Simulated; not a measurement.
A made-up structure of CHBOSe, closed shell:

```xyz
5
angstrom
Se -2.6167 -0.3962 -0.2499
C -0.7105 -0.0944 -0.0700
B 0.8626 0.4101 0.0376
O 0.5025 -1.0623 0.2303
H 1.9621 1.1428 0.0519
```

It is relaxed with PBE-D4/def2-SVP and then PBE0-D4/def2-TZVP. Atoms count as bonded within 1.22 times the sum of their covalent radii (H–H: 0.88 Å). The end point is not checked to be a true minimum.

**Question.** Does its bonding change? (A judgement: the text doesn't fix the answer.)

**Answer.** The calculation gives: No: no bond forms or breaks.

Where it ends: The first stage lowers the energy by 1.41 eV in 7 steps. It ends as CHBOSe ([Se][C]1[BH][O]1):
```
atom    x (Å)    y (Å)    z (Å)
 Se1  -2.3364  -0.3536  -0.2231
  C2  -0.6344  -0.0842  -0.0625
  B3   0.7701   0.3661   0.0336
  O4   0.4486  -0.9485   0.2056
  H5   1.7520   1.0202   0.0464
```

Labels in which every atom is bracketed show which atoms are joined, not bond orders.

For scale, one of the runs: PBE0-D4/def2-TZVP relaxation, 147 basis functions, launched by `dft run in.yaml --threads 2 --pin off --events-out ev --progress --plain --max-ram 4352MiB`. The run took about 28 s on 2 CPU threads of an Arm Neoverse V1 (shared host).
